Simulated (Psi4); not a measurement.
Input for Psi4:
```
memory 2 GB

molecule mol {
0 2
  C     1.231296   -0.256698   -0.096553
  C    -0.057991    0.173937    0.499408
  N    -1.201007    0.149662   -0.310170
  H     1.647232    0.488635   -0.788645
  H     1.968133   -0.422047    0.687336
  H     1.103384   -1.183652   -0.657212
  H    -0.055250    0.947582    1.249310
  H    -2.066681    0.263625    0.198966
  H    -1.229596   -0.645216   -0.935699
}

set basis def2-sv(p)
set reference uhf

energy('ccsd')
print_variables()
```

### Question
Estimate the number of basis functions that CCSD/def2-SV(P) (Psi4 1.11) returns for this input.

### Answer
54

### Question
What is the computed nuclear repulsion energy (CCSD/def2-SV(P))?

### Answer
76.5136 Eh

### Question
Estimate the MP2 correlation energy that CCSD/def2-SV(P) returns for this input.

### Answer
-0.4022 Eh

### Question
Predict the total energy from CCSD/def2-SV(P).

### Answer
-133.9528 Eh

These values belong to the state on which the SCF converged, which isn't shown to be the lowest.

### Question
Roughly what does it cost on one core?

### Answer
very roughly 13 core-seconds.
